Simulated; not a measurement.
`C[SiH](F)[SiH2]Cl` + H₂ → `[SiH3]Cl` + `C[SiH2]F` at 600 K and 1 bar (hydrogenolysis of the Si–Si bond).

Isolated molecules relaxed with PBE0-D4/def2-TZVP; ΔE leaves out vibrations. CCSD(T)/CBS adds triple-zeta CCSD(T) − MP2 to the extrapolated MP2 energy (def2 sets, frozen cores). This one scheme is used for every species. One conformer a species, not always the lowest.

| species | CCSD(T)/CBS energy (Eh) | H − E (kJ/mol) | S (J/(mol·K)) |
| --- | --- | --- | --- |
| `C[SiH](F)[SiH2]Cl` | -1179.51385 | 247.6 | 488.6 |
| H₂ | -1.17544 | 43.9 | 150.8 |
| `[SiH3]Cl` | -750.69636 | 99.3 | 294.6 |
| `C[SiH2]F` | -430.00374 | 191.3 | 351.0 |

H − E and S are ideal-gas, rigid-rotor, harmonic terms from PBE0-D4/def2-TZVP, for one conformer and one mirror image of each species. For small species the MP2-based limit differs from directly extrapolated CCSD(T) by up to some mEh (0.8 for H₂); such offsets cancel only in part. 1 Eh = 2625.50 kJ/mol, R = 8.31446 J/(mol·K).

Task: By hand: ΔE, ΔH, ΔS and ΔG.

Result: ΔE = (-750.69636) + (-430.00374) − (-1179.51385) − (-1.17544) = -0.01081 Eh = -28.4 kJ/mol. Δ(H − E) = 99.3 + 191.3 − 247.6 − 43.9 = -0.9, so ΔH = -29.3 kJ/mol. ΔS = 294.6 + 351.0 − 488.6 − 150.8 = 6.2 J/(mol·K). ΔG = -29.3 − 600 × (6.2)/1000 = -33.0 kJ/mol.

Task: By hand: the equilibrium constant, and the temperature at which ΔG would vanish if ΔH and ΔS stayed fixed.

Result: log₁₀ K = −ΔG/(RT ln 10) = 2.9. ΔH and −TΔS have one sign here, so there is no such temperature.

The number of gas molecules stays the same, so ΔS is small and ΔH decides. A doubt of 5 kJ/mol in ΔE shifts log₁₀ K by 0.4 here. Other conformers and mirror images would add mixing entropy, several J/(mol·K) or more a flexible species. Modes under 60 cm⁻¹, often nearly free rotors, make the harmonic entropy too high. These are equilibria of isolated gas molecules and say nothing of rates. Largest T1 diagnostic: 0.011 (customary marks: 0.02 for closed shells, 0.045 for open ones).

ΔS is within the doubt of such terms, so its sign, and with it that verdict, could turn.

Wall-clock times of runs on species here (2 to 11 atoms): PBE0-D4/def2-TZVP relaxation (4 runs), 0.15 to 30 s each; PBE0-D4/def2-TZVP vibrational analysis (4 runs), 0.15 s to 2.2 min each. They ran on 2 to 4 threads of AMD EPYC 7R13 or Intel Xeon at 2.8 GHz (where recorded). Some hosts were shared, and the program was a development build.
